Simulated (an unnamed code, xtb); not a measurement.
## Isomers of C4H4OS2 in order of energy

3 gas-phase structures of C4H4OS2, from a drawn sample of its isomers (lower ones may exist). Each was relaxed with GFN2-xTB:

A. `Oc1ccc(S)s1`, a singlet
B. `O=[SH]c1cccs1`, a singlet
C. `Oc1ccsc1S`, a singlet

Task: Make a reasoned guess at their ranking by r2SCAN-D4/def2-SVP single-point energy.

Result: Calculated order at r2SCAN-D4/def2-SVP: C (0.0), A (3.2), B (40.7) kcal/mol.

Energies above the lowest of each column, in kcal/mol; the last columns are at B3LYP/def2-SVP geometries and were run for some of them only (a dash: not run or not comparable):

```tsv
structure	GFN2-xTB	HF/STO-3G	r2SCAN-D4/def2-SVP	B3LYP/def2-SVP	CCSD(T)/def2-SVP + ΔMP2/def2-TZVPP
C	0.0	0.0	0.0	0.0	0.0
A	0.8	0.6	3.2	6.5	6.6
B	23.4	119.7	40.7	–	–
```

Every level run on C puts it lowest or level with the lowest. Some further structures that were screened fall inside this span and aren't listed. Flexible structures stand in one conformer each, not always the lowest. Frequencies (GFN2-xTB) were run for A, C alone. ΔMP2 is the change of the MP2 energy from the smaller to the larger basis.

Programs: unnamed code, xtb 6.7.1.

Wall time of the runs with 11 atoms in the input: unnamed code (12 runs), 0.41 to 74 s each. They ran on 2 threads of Intel Xeon at 2.7 GHz. The hosts were shared, so the times are rough. The unnamed code was a development build.
